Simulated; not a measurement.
Ni16+, 12 electrons, occupied as [Ne] 3s2.

All-electron calculation, scalar-relativistic Kohn-Sham, PBE, spin-polarised, spherical densities, finite nucleus; Fermi nuclear charge, rms radius 3.7757 fm. Program: a radial shooting solver on a logarithmic mesh with Libxc functionals.

Energy parts (hartree):
part                       energy
total                 -1393.48542
kinetic                1415.06222
electron-nucleus      -3062.87452
Hartree                 300.99142
exchange-correlation    -46.66455

Orbitals (lengths in bohr, moments of r in powers of bohr; <r^-3> diverges for s and p1/2; r(max) is where P^2 peaks):
orbital  occ.  eigenvalue (hartree)   r(max)  <r^-3>
1s          2             -322.7969  0.03540       -
2s          2             -56.12672   0.2033       -
2p          6             -51.25986   0.1635   641.1
3s          2             -20.36824   0.5770       -

The highest occupied level is 3s at -554.25 eV. The electron density at the nucleus is 1.996e+04 e/bohr^3 (large components only). For comparison, the ionisation energy in NIST's Atomic Spectra Database is 571.1 eV (semi-empirical). In exact Kohn-Sham theory the highest level is minus the ionisation energy, but local and semilocal functionals leave it too shallow, through self-interaction and a potential that decays too fast; potentials with the right tail come closer. Summed over all electrons, <r^2> = 1.339 bohr^2, which gives a Langevin (diamagnetic) susceptibility term of -1.06 x 10^-6 cm^3/mol.

Run time: the run behind this needed 0.09 s (wall time) on one thread (processor not recorded).
